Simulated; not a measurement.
Hs4+, 104 electrons, occupied as [Rn] 5f14 6d1 7s1 7p2 (not the ground configuration). Calculated with a radial shooting solver on a logarithmic mesh with Libxc functionals: Dirac Kohn-Sham, PBE, spin-unpolarised, spherical densities, finite nucleus; open shells are shared between the two j in proportion to 2j + 1; Fermi nuclear charge, rms radius 5.97 fm (estimated from 0.836 A^(1/3) + 0.57 fm).

X-ray form factor f0, the Fourier transform of the density (f0(0) = 104):

sin(theta)/lambda (1/angstrom),f0 (electrons)
0.05,102.950
0.1,100.111
0.15,96.180
0.2,91.794
0.25,87.307
0.3,82.856
0.4,74.277
0.5,66.510
0.6,59.879
0.8,49.840
1,42.782
1.25,36.332
1.5,31.320
2,23.470

The run behind this took 0.32 s (wall time) on one thread (processor not recorded).
